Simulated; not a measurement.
`[OH][Zr]([OH])([F])[F]` + `C#C[SiH]1CS1` → `C#[C][Zr]([OH])([OH])[F]` + `F[SiH]1CS1`  (redistribution)

Isolated molecules relaxed with PBE0-D4/def2-TZVP; ΔE leaves out vibrations. CCSD(T)/CBS is the MP2 limit (def2-TZVPP, def2-QZVPP) plus CCSD(T) − MP2 in def2-TZVPP, frozen cores. def2 core potentials past Kr. For Zr outer-core shells are correlated without core-valence functions, which leaves a few kJ/mol of doubt a bond. Each species was taken in one conformer, which may not be the lowest.

`[OH][Zr]([OH])([F])[F]`:

Z-matrix (Å, degrees):
```
Zr
O 1 1.910
F 1 1.913 2 109.1
O 1 1.910 2 111.6 3 120.6
F 1 1.913 2 109.1 3 -118.8
H 2 0.952 1 171.6 3 -120.5
H 4 0.952 1 171.5 2 -0.1
```

`C#C[SiH]1CS1`:

Cartesian coordinates in Å:
```
C -1.301 -1.879 -1.270
C -0.828 -1.110 -0.470
Si -0.145 0.038 0.747
C 0.961 1.389 0.182
S 1.908 0.062 1.089
H -1.713 -2.559 -1.980
H -1.069 0.254 1.875
H 1.226 1.459 -0.869
H 0.961 2.345 0.697
```

`C#[C][Zr]([OH])([OH])[F]`:

```xyz
9

C     1.152    1.204    2.166
C     0.720    0.579    1.219
Zr   -0.032   -0.588   -0.492
O    -1.856   -1.021   -0.149
O     0.176    0.474   -2.060
F     0.988   -2.192   -0.661
H     1.533    1.752    2.999
H    -2.797   -1.170   -0.146
H     0.117    0.962   -2.876
```

`F[SiH]1CS1`:

Z-matrix (Å, degrees):
```
Si
C 1 1.822
S 1 2.060 2 57.9
F 1 1.589 2 119.1 3 -109.5
H 1 1.471 2 123.7 3 108.7
H 2 1.086 1 121.8 3 -103.6
H 2 1.086 1 119.6 3 103.5
```

| species | CCSD/def2-SVP energy (Eh) |
| --- | --- |
| `[OH][Zr]([OH])([F])[F]` | -397.32559 |
| `C#C[SiH]1CS1` | -802.67729 |
| `C#[C][Zr]([OH])([OH])[F]` | -374.16133 |
| `F[SiH]1CS1` | -825.81507 |

**Question.** Work out ΔE.

**Answer.** ΔE = (-374.16133) + (-825.81507) − (-397.32559) − (-802.67729) = 0.02648 Eh = +0.72 eV. CCSD(T)/CBS gives +0.53 eV.

Largest T1 diagnostic among the species: 0.017.

In def2-TZVPP, CCSD(T) changes the Hartree–Fock value by +0.05 eV (the triples alone add +0.01 eV) and MP2 changes it by +0.09 eV. From PBE to PBE0 (25 % exact exchange), in def2-TZVPP and without D4, ΔE moves by −0.04 eV.

Wall times of runs on species here (7 to 9 atoms): PBE0-D4/def2-TZVPP single point (4 runs), 2 to 16 s each; CCSD(T)/def2-SVP single point (4 runs), 2.9 to 17 s each; MP2/def2-QZVPP single point (4 runs), 10 to 87 s each; PBE0-D4/def2-TZVP relaxation (4 runs), 25 s to 2 min each; PBE0-D4/def2-TZVP vibrational analysis (4 runs), 71 s to 11 min each; CCSD(T)/def2-TZVPP single point (4 runs), 47 s to 7 min each. They ran on 2 to 4 threads of various AMD EPYC, Arm Neoverse and Intel Xeon processors. The hosts were shared, and the program was a development build.
